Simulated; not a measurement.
Harmonic frequencies (cm⁻¹) at PBE0-D4/def2-TZVP from the program: 126, 157, 208, 332, 410, 451, 504, 628, 661, 684, 734, 965, 1126, 1148, 1257, 1447, 1479, 1497, 1863, 2198, 2220, 2996, 3058, 3087.

Which molecule is it?
A. `[NH2][Al]1[CH2]S[SiH]1Cl`
B. `[CH2]1N[SiH2][SbH]1`
C. `C[N]1[SiH2][SbH]1`
D. `NCB(O)Cl`

C.

Wall times of runs on species here: PBE0-D4/def2-TZVP vibrational analysis (4 runs), 77 s to 2.6 min each. They ran on 4 threads of Arm Neoverse V2 or Intel Xeon 6975P-C (where recorded). Some shared hosts; development build.
